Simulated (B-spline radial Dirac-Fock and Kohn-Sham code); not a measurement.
**Ionisation of each subshell: Bk¹⁵⁺**

System: Bk¹⁵⁺, [Xe] 4f14 5d10 5f2 6s2; nuclear rms radius 5.8153 fm (A = 247).

These are calculated numbers from a radial atomic solver; the model is Dirac-Fock (average of configuration) total-energy differences with a finite nucleus, the Breit interaction including its frequency dependence, and self-energy and vacuum-polarisation corrections. Electron correlation is not included. Energies are counted from the vacuum level.

All terms are in eV, carry their sign (relaxation lowers the binding energy) and add up to the binding energy; ⟨r⟩ is the mean radius of the orbital in the initial state.

| subshell | −ε (Koopmans) | relaxation | Gaunt | retardation | self-energy | vacuum polarisation | binding energy | ⟨r⟩ (bohr) |
| --- | --- | --- | --- | --- | --- | --- | --- | --- |
| 1s | 132840.0 | -102.70 | -640.67 | 62.31 | -424.87 | 115.01 | 131849.1 | 0.013 |
| 2s | 25751.8 | -58.65 | -80.28 | 6.39 | -72.09 | 19.00 | 25566.2 | 0.052 |
| 2p1/2 | 24862.8 | -64.91 | -134.70 | 12.27 | -8.28 | 2.71 | 24669.9 | 0.042 |
| 2p3/2 | 19861.6 | -57.68 | -82.87 | 20.36 | -6.69 | -0.55 | 19734.1 | 0.053 |
| 3s | 6912.4 | -30.60 | -16.34 | 1.34 | -16.94 | 4.48 | ? | 0.136 |
| 3p1/2 | 6506.9 | -32.35 | -27.19 | 1.99 | -2.39 | 0.71 | 6447.7 | 0.127 |
| 3p3/2 | 5327.4 | -28.43 | -16.23 | 4.20 | -1.80 | -0.18 | 5285.0 | 0.147 |
| 3d3/2 | 4697.7 | -32.31 | -12.13 | 1.22 | 1.04 | -0.20 | 4655.3 | 0.126 |
| 3d5/2 | 4467.7 | -31.05 | -8.57 | 1.33 | 0.47 | -0.18 | 4429.6 | 0.132 |
| 4s | 2070.2 | -11.64 | -3.94 | 0.34 | -4.59 | 1.23 | 2051.6 | 0.293 |
| 4p1/2 | 1883.0 | -11.88 | -6.61 | 0.47 | -0.55 | 0.18 | 1864.6 | 0.291 |
| 4p3/2 | 1562.8 | -9.95 | -3.58 | 1.05 | -0.40 | -0.06 | 1549.9 | 0.327 |
| 4d3/2 | 1267.2 | -10.33 | -2.15 | 0.19 | 0.33 | -0.07 | 1255.2 | 0.322 |
| 4d5/2 | 1209.1 | -9.78 | -1.29 | 0.22 | 0.19 | -0.06 | 1198.4 | 0.333 |
| 4f5/2 | 818.9 | -10.82 | -0.09 | -0.09 | 0.31 | -0.05 | 808.2 | 0.317 |
| 4f7/2 | 803.3 | -10.53 | 0.31 | -0.08 | 0.25 | -0.05 | 793.2 | 0.323 |
| 5s | 696.0 | -2.75 | -0.99 | 0.08 | -1.20 | 0.32 | 691.5 | 0.599 |
| 5p1/2 | 616.7 | -2.64 | -1.60 | 0.11 | -0.11 | 0.04 | 612.5 | 0.619 |
| 5p3/2 | 534.0 | -2.01 | -0.82 | 0.26 | -0.07 | -0.02 | 531.3 | 0.688 |
| 5d3/2 | 412.6 | -1.75 | -0.38 | 0.03 | 0.10 | -0.02 | 410.6 | 0.740 |
| 5d5/2 | 399.5 | -1.59 | -0.19 | 0.04 | 0.07 | -0.02 | 397.8 | 0.763 |
| 5f | 266.8 | -0.95 | 0.10 | -0.02 | 0.07 | -0.01 | 266.0 | 0.907 |
| 6s | 295.9 | -0.39 | -0.30 | 0.02 | -0.37 | 0.10 | 295.0 | 1.149 |

Q: Which binding energy belongs in the row of 3s?

A: 6854.3 eV, the sum of the terms in that row (to rounding).

For the deepest level, K (1s), the Breit terms make up -0.439 % of the binding energy, QED -0.235 % and orbital relaxation -0.078 %.

Spin-orbit splittings: 2p 4935.8 eV, 3p 1162.7 eV, 3d 225.7 eV, 4p 314.7 eV, 4d 56.81 eV, 4f 14.97 eV, 5p 81.16 eV, 5d 12.80 eV.

Going to the tabulated ground configuration of the next ion removes an electron from O6,7 (5f), computed at 266.0 eV. NIST lists 279 ± 14 eV as the ionisation energy of this species (theoretical), +13.02 eV from the computed value, within the stated uncertainty.
